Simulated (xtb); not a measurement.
Here is a job for xtb.
```
$ xtb mol.xyz --gfn 1 --uhf 2 --etemp 5000 --json

# file mol.xyz
1

Te     0.00000000     0.00000000     0.00000000
```

**Question.** Predict the total energy (a free energy at this electronic temperature) from GFN1-xTB.

**Answer.** -3.7016 Eh
